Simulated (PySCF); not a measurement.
# The 10-electron isoelectronic series, spin-free X2C

Calculated with PySCF 2.14 from differences of total energies of unrestricted determinants, without spin-orbit coupling. Each ion has its own even-tempered basis scaled to its charge (17s10p5d5f for the first); frozen: nothing. Ionisation energies in eV, correlation energies of the ion in mhartree.

```json
{"ion": "Br²⁵⁺", "configuration": "[Ne] (1S)", "UHF": "2745.1", "MP2 (all electrons)": "2746.7", "E_corr CCSD(T)": "-383.4", "NIST (with spin-orbit, Breit and QED)": "2731.4 ± 1.5 (s)"}
{"ion": "I⁴³⁺", "configuration": "[Ne] (1S)", "UHF": "7443.5", "MP2 (all electrons)": "7445.1", "E_corr CCSD(T)": "n/a", "NIST (with spin-orbit, Breit and QED)": "7337 ± 4 (t)"}
{"ion": "Ce⁴⁸⁺", "configuration": "[Ne] (1S)", "UHF": "9175.7", "MP2 (all electrons)": "9177.4", "E_corr CCSD(T)": "-414.6", "NIST (with spin-orbit, Breit and QED)": "9020 ± 4 (t)"}
{"ion": "Eu⁵³⁺", "configuration": "[Ne] (1S)", "UHF": "11101.6", "MP2 (all electrons)": "11103.3", "E_corr CCSD(T)": "-423.5", "NIST (with spin-orbit, Breit and QED)": "10880 ± 5 (t)"}
{"ion": "Hg⁷⁰⁺", "configuration": "[Ne] (1S)", "UHF": "19176.5", "MP2 (all electrons)": "19178.3", "E_corr CCSD(T)": "-463.3", "NIST (with spin-orbit, Breit and QED)": "18550 ± 60 (t)"}
{"ion": "Es⁸⁹⁺", "configuration": "[Ne] (1S)", "UHF": "31286.4", "MP2 (all electrons)": "31288.5", "E_corr CCSD(T)": "n/a", "NIST (with spin-orbit, Breit and QED)": "29700 ± 300 (t)"}
```

Question: Interpolate the row of La⁴⁷⁺.

Answer: configuration [Ne] (1S); UHF 8813.9; MP2 (all electrons) 8815.6; E_corr CCSD(T) -412.5; NIST (with spin-orbit, Breit and QED) 8669 ± 4 (t).

Each ion has its own basis, which adds noise of up to about 0.1 % along the series.

NIST values marked (s) are semi-empirical, (t) theoretical. Open shells are high-spin determinants of the terms that Hund's rules give.

Spin-orbit coupling of the open shells is absent from the calculated values and included in NIST's; it grows fast with Z.

At high Z the X2C-1e correlation energies are inflated by the missing two-electron picture change in the 1s pairs.
